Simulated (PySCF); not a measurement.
## Fr⁷⁸⁺: fine-structure interval

Fr⁷⁸⁺ [He] 2s2 2p5 [2p1/2^2 2p3/2^3, M_J = 3/2] → Fr⁷⁸⁺ [He] 2s2 2p5 [2p1/2^1 2p3/2^4, M_J = 1/2], as a difference of total energies. All numbers are calculated (PySCF 2.14, the two-component X2C-1e Hamiltonian, in an uncontracted even-tempered set (16 s from 71 bohr⁻², ratio 2.4; 13 p from 92 bohr⁻², ratio 2.4; 5 d from 310 bohr⁻², ratio 2.6; 4 f from 470 bohr⁻², ratio 2.6)). Correlated levels: nothing frozen; the 22 highest virtual spinors dropped. "Screened" scales the spin-orbit matrix elements by Boettger's factors to mimic the two-electron term; Breit and QED terms are absent.

```json
{"method": "GHF (screened spin-orbit)", "fine-structure interval (cm⁻¹)": "24235000"}
{"method": "GMP2 (screened spin-orbit)", "fine-structure interval (cm⁻¹)": "24237000"}
{"method": "GHF (bare spin-orbit)", "fine-structure interval (cm⁻¹)": "24913000"}
```
